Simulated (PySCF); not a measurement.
C6H13, charge +1, singlet, geometry from GFN2-xTB (a state made from the parent by changing its charge). Base run: MP2/6-311G** run with PySCF.

Input for PySCF:
```python
from pyscf import gto, scf, mp

mol = gto.Mole()
mol.atom = '''
    C     2.29543035   -0.42188650    0.88091911
    C     1.54687568   -0.12613041   -0.30740884
    C     0.44108727    0.75680225   -0.37829350
    C    -0.90194634   -0.14409589   -0.44833763
    C    -2.03577948    0.78987965   -0.82814170
    C    -1.14412838   -0.80856534    0.89116790
    H     1.89950399    0.04152958    1.78174322
    H     2.45016213   -1.49840188    1.00849411
    H     3.32128993   -0.05749335    0.71705600
    H     1.81589724   -0.67091439   -1.20884089
    H     0.34293602    1.41933969    0.47999586
    H     0.41596813    1.30253246   -1.32235156
    H    -0.76064403   -0.89341325   -1.22977201
    H    -2.95580036    0.20929256   -0.87509104
    H    -2.17059757    1.57422415   -0.08800864
    H    -1.88251881    1.24515936   -1.80259631
    H    -1.21936354   -0.07509573    1.69032791
    H    -2.09266880   -1.34083820    0.84739689
    H    -0.37339901   -1.53194351    1.14221433
'''
mol.basis = '6-311g**'
mol.charge = 1
mol.verbose = 3
mol.build()

mf = scf.RHF(mol)
mf.kernel()

pt = mp.MP2(mf, frozen=6)
pt.kernel()
print('E(MP2) = %.10f' % pt.e_tot)
```

Variants of this job, named by their change:

```tsv
change	basis functions	E (Eh)	MP2 correlation (Eh)	SCF-reference HOMO (eV)	SCF-reference HOMO-LUMO gap (eV)	core-seconds (rough)
base	186	-235.43247	-0.88186	-17.13	12.69	20
basis = STO-3G	…	…	…	…	…	0.9
basis = 3-21G	80	-233.72891	-0.53389	-17.10	12.52	1
basis = 6-31G	80	-234.92833	-0.53032	-17.06	12.57	2
basis = pcseg-0	80	-234.35467	-0.53813	-17.28	12.48	2
basis = def2-SV(P)	110	-235.02976	-0.74654	-17.30	12.66	4
basis = 6-31G*	110	…	…	…	…	4
basis = 6-31+G*	134	-235.25544	-0.76424	-17.17	12.61	10
basis = def2-SVP	149	…	…	-17.21	12.66	10
basis = cc-pVDZ	149	-235.34399	-0.83465	-17.11	12.69	10
basis = 6-31G**	149	…	…	-17.11	…	10
basis = pc-1	149	-235.26643	-0.83722	-17.21	12.60	10
basis = pcseg-1	149	-235.26285	-0.83706	-17.20	12.61	10
```

Problem. Complete the blanks.

Solution. 
- basis = STO-3G, basis functions: 43
- basis = STO-3G, E (Eh): -232.07745
- basis = STO-3G, MP2 correlation (Eh): -0.30950
- basis = STO-3G, SCF-reference HOMO (eV): -16.59
- basis = STO-3G, SCF-reference HOMO-LUMO gap (eV): 13.29
- basis = 6-31G*, E (Eh): -235.24909
- basis = 6-31G*, MP2 correlation (Eh): -0.75905
- basis = 6-31G*, SCF-reference HOMO (eV): -17.15
- basis = 6-31G*, SCF-reference HOMO-LUMO gap (eV): 12.71
- basis = def2-SVP, E (Eh): -235.15863
- basis = def2-SVP, MP2 correlation (Eh): -0.83555
- basis = 6-31G**, E (Eh): -235.35129
- basis = 6-31G**, MP2 correlation (Eh): -0.83878
- basis = 6-31G**, SCF-reference HOMO-LUMO gap (eV): 12.70

Totals compare only among sets that treat the same electrons; sets with core potentials leave the core out.
